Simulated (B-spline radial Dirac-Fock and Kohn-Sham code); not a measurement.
# The L3-M23M23 Auger spectrum of Sg⁸³⁺

System: Sg⁸³⁺ in the configuration [Ar] 3d5 (predicted ground configuration).

Input file task.json (cfg lists n, l and occupation; rrms is the nuclear radius in fm):

```json
{"items": [{
  "Z": 106,
  "q": 83,
  "cfg": [[1, 0, 2], [2, 0, 2], [2, 1, 6], [3, 0, 2], [3, 1, 6], [3, 2, 5]],
  "A": 269,
  "rrms": 5.9666,
  "do": ["binding", "quiet", "double"]
}]}
```

Launch: `python xray_run.py task.json out`

Calculated with an atomic code on a B-spline grid, using Dirac-Fock ΔSCF + Breit + QED. The two-hole levels come from diagonalising the Coulomb interaction among the jj configurations; intensities are independent-particle Coulomb rates. Kinetic energies are from the vacuum level. The model has no electron correlation. Open outer shells are spectators and are not coupled to the holes.

```csv
kinetic energy (eV),J,leading jj holes (weight),leading LS term (weight)
1310.7,0,M2M2 (1.00),³P0 (0.66)
3413.6,2,M2M3 (1.00),¹D2 (0.67)
3428.3,1,M2M3 (1.00),³P1 (1.00)
5480.9,0,M3M3 (1.00),¹S0 (0.66)
5511.9,2,M3M3 (1.00),³P2 (0.67)
```

The intensity is shared as follows: 5511.9 eV 38.6 %, 3413.6 eV 34.3 %, 3428.3 eV 14.9 %, 5480.9 eV 12.1 %, 1310.7 eV 0.1 %.

The strongest line, by its leading LS label ³P2, lies at 5511.9 eV. The mean weight of the leading component is 1.00 in jj and 0.73 in LS coupling, so jj labels describe these levels better.
